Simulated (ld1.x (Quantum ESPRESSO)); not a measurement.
## PBEsol RRKJ dataset for fluorine (F), fully relativistic all-electron reference.

```json
{
  "Element": "F (Z = 9)",
  "Generator": "ld1.x (Quantum ESPRESSO) 7.5",
  "Type": "norm-conserving RRKJ (Kleinman–Bylander form)",
  "Functional": "PBEsol",
  "Relativity": "fully relativistic",
  "Frozen core": "[He]",
  "Valence charge": "7",
  "Reference configuration": "2s2 2p4.75 (charge +0.25)",
  "Partial waves": "2p (bound): rc 1.20 bohr; 3d channel at -0.15 Ry: rc 1.10 bohr; 2s (bound): rc 0.55 bohr",
  "Local potential": "the s channel",
  "Core correction": "Bessel-smoothed model core inside 0.30 bohr"
}
```

Open shells are filled in proportion to 2j + 1 (rel_dist='average').

**Question.** Estimate the cutoffs (Ry, on a coarse ladder) from which the occupation-weighted sum of valence levels, in a spherical-Bessel basis at the reference potential, stays within 10 and 1 mRy of its value at 400 Ry.

**Answer.** 230 Ry and over 300 Ry.

**Question.** What does a ghost test show?

**Answer.** No extra level below or beside the all-electron valence levels (p1/2, p3/2, d3/2, d5/2, s, f tested).

**Question.** Which valence shell sets the plane-wave cutoff?

**Answer.** 2s: its level needs 300 Ry to come within 1 mRy, against 90 Ry for 2p.

**Question.** Tests: 2s2 2p5; 2s2 2p4; 2s2 2p3; 2s2 2p2; 2s2 2p1; 2s2 2p5.3; 2s1 2p6. Which has the largest error in its energy relative to the reference configuration, and how large is it?

**Answer.** 2s2 2p1, with +1432 meV (all-electron minus pseudo) on +200.43 eV.

Cost: the run behind this took 1.1 s of wall time on one thread (processor not recorded).
